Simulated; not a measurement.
Results of a calculation; reference values are marked as such.
Q: Coulomb parameter of the 6d shell of the hassium ion Hs2+ in the model configuration [Rn] 5f14 6d4 7s1 7p1, as a second difference U = [E(n + 0.5) + E(n - 0.5) - 2 E(n)] / (0.5)^2 with all orbitals relaxed. "Bare": the charge of the atom changes with n. "Screened": the 7p shell takes up the change at fixed total charge, which measures U(6d,6d) + U(7p,7p) - 2 U(6d,7p). Code: a radial shooting solver on a logarithmic mesh with Libxc functionals. Model: scalar-relativistic Kohn-Sham, LDA (Slater exchange, Perdew-Wang correlation), spin-unpolarised, spherical densities, finite nucleus; Fermi nuclear charge, rms radius 5.97 fm (estimated from 0.836 A^(1/3) + 0.57 fm). Estimate both.

A: U(bare) = 10.703 eV, U(screened by 7p) = 1.588 eV, against the Slater integral F0(6d,6d) = 13.386 eV with frozen orbitals.

Time and hardware: 5 timed runs behind this needed 0.2 to 0.21 s of wall time each (median 0.2 s), on one thread (processor not recorded).
